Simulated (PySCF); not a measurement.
## Spinor energies of Md⁹⁷⁺ (mendelevium, charge +97)

Start: [He] 2s2. Calculated with PySCF 2.14 in an even-tempered Gaussian basis (16 s from 110 bohr⁻², ratio 2.4; 14 p from 140 bohr⁻², ratio 2.4; 5 d from 440 bohr⁻², ratio 2.6; 4 f from 660 bohr⁻², ratio 2.6): generalised Hartree-Fock with the X2C-1e Hamiltonian and a Gaussian nucleus; one run each with spin-orbit coupling (SO) switched off, then screened by Boettger's factors.

| spinor shell | electrons | ε, spin-free (eV) | ε, screened SO (eV) | weight of nominal j (screened SO) | rms radius, screened SO (bohr) |
| --- | --- | --- | --- | --- | --- |
| 1s1/2 | 2 | -161134.6 | -161134.6 | 1.000 | 0.0131 |
| 2s1/2 | 2 | -41083.0 | -41083.0 | 1.000 | 0.0515 |

```json
{"quantity": "E (hartree)", "spin-free": "-15084.42090", "screened SO": "-15084.42090"}
{"quantity": "M_J", "spin-free": "0", "screened SO": "0"}
{"quantity": "⟨J²⟩", "spin-free": "0.000", "screened SO": "0.000"}
{"quantity": "⟨L²⟩", "spin-free": "0.000", "screened SO": "0.000"}
{"quantity": "⟨S²⟩", "spin-free": "0.000", "screened SO": "0.000"}
```

Breit and QED terms are absent; they matter most for the inner s and p1/2 levels.

Densities and radii are taken from the X2C orbitals without a picture-change correction, which distorts them close to the nucleus.

Without spin-orbit coupling the j labels of p, d and f shells carry no meaning; the spin-free column gives the mean over the occupied spinors of each nl shell.
